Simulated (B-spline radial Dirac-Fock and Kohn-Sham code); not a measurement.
Form factor and incoherent scattering function of Sm²¹⁺

System: the Sm²¹⁺ ion, configuration [Kr] 4d5.

Model: relativistic Hartree-Fock (Dirac-Fock) wave functions, averaged over the configuration. Program: a radial finite-basis atomic code. f₀ is the Fourier transform of the spherical electron density, S the Waller-Hartree incoherent function, and s = sin θ/λ.

| s (Å⁻¹) | f₀ | S |
| --- | --- | --- |
| 0 | 41.000 | 0.000 |
| 0.09 | 40.639 | 0.319 |
| 0.11 | 40.463 | 0.473 |
| 0.13 | 40.254 | 0.656 |
| 0.15 | 40.012 | 0.866 |
| 0.18 | 39.591 | 1.228 |
| 0.21 | 39.104 | 1.641 |
| 0.24 | 38.556 | 2.100 |
| 0.29 | 37.521 | 2.950 |
| 0.34 | 36.358 | 3.878 |
| 0.4 | 34.834 | 5.058 |
| 0.48 | 32.666 | 6.675 |
| 0.56 | 30.448 | 8.277 |
| 0.66 | 27.749 | 10.198 |
| 0.78 | 24.793 | 12.345 |
| 0.92 | 21.884 | 14.630 |
| 1.09 | 19.139 | 17.104 |
| 1.28 | 16.858 | 19.480 |
| 1.51 | 14.727 | 21.855 |
| 1.79 | 12.514 | 24.197 |
| 2.11 | 10.264 | 26.411 |
| 2.49 | 8.112 | 28.603 |
| 2.93 | 6.450 | 30.664 |

f₀ starts at the number of electrons, 41, and has fallen to half at s ≈ 1.01 Å⁻¹. The sum of ⟨r²⟩ over the electrons is 6.091 bohr².

Values without a named source are computed, but for edge energies of neutral atoms, which are taken from tables.
